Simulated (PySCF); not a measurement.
# Continuum solvent and chemical shifts

Structure with atom numbers: `[CH3:1][C@@H:2]1[CH2:3][O:4][C@@H:5]([C:6]#[N:7])[CH2:8][O:9]1`; H(Xn) means a hydrogen on atom n. Ha(C3), Ha(C8) are cis to C1 on the ring; Hb(C3), Hb(C8) are trans to C1 on the ring.

GIAO PBE0/pcSseg-1 in PySCF 2.14.0 with density-fitted response routines on one PBE0-D3(BJ)/def2-SVP conformer, non-relativistic, equivalent nuclei averaged. Solvents enter as an IEF-PCM continuum (cyclohexane with ε = 2.0, chloroform with ε = 4.7) around the gas-phase geometry. Shifts are referred to TMS computed in the same medium.

Gas phase, δ in ppm: C6 121.0, C3 73.4, C2 71.5, C8 70.4, C5 63.8, C1 17.8, H(C5) 3.87, Ha(C8) 3.70, Hb(C8) 3.61, Hb(C3) 3.53, H(C2) 3.33, Ha(C3) 3.03, H(C1) 1.00. Dipole moment 4.34 D.

Task: How does each δ change in the continuum?

Result: 
```
 atoms                                        environment  Δδ, cyclohexane  Δδ, chloroform
    C6                                     nitrile carbon             +2.4            +4.3
    C3                                sp3 CH2 bonded to O             +0.3            +0.4
    C2                                 sp3 CH bonded to O             +0.4            +0.8
    C8                                sp3 CH2 bonded to O             +0.1            +0.2
    C5                 sp3 CH bonded to O, α to a nitrile             +0.3            +0.6
    C1                                      methyl carbon             +0.2            +0.3
 H(C5)  hydrogen on an sp3 CH bonded to O, α to a nitrile            +0.17           +0.33
Ha(C8)                 hydrogen on an sp3 CH2 bonded to O            +0.09           +0.16
Hb(C8)                 hydrogen on an sp3 CH2 bonded to O            +0.08           +0.14
Hb(C3)                 hydrogen on an sp3 CH2 bonded to O            +0.08           +0.15
 H(C2)                  hydrogen on an sp3 CH bonded to O            +0.08           +0.14
Ha(C3)                 hydrogen on an sp3 CH2 bonded to O            +0.08           +0.15
 H(C1)                        hydrogen on a methyl carbon            +0.02           +0.03
```

Changes are relative to the gas phase. The dipole moment becomes 4.75 D in cyclohexane, 5.06 D in chloroform.

Task: Which nuclei move most (in ppm), and what does the model miss?

Result: C6 (nitrile carbon, +4.3 ppm) in chloroform. A continuum only polarises the solute; specific hydrogen bonds, the anisotropy of aromatic solvents and changes of geometry or conformer are outside it.

Time and hardware: 3 timed runs behind this (PBE0/pcSseg-1 NMR shielding; inputs of 18 atoms) took 30 to 89 s of wall time each, on one thread (processor not recorded).
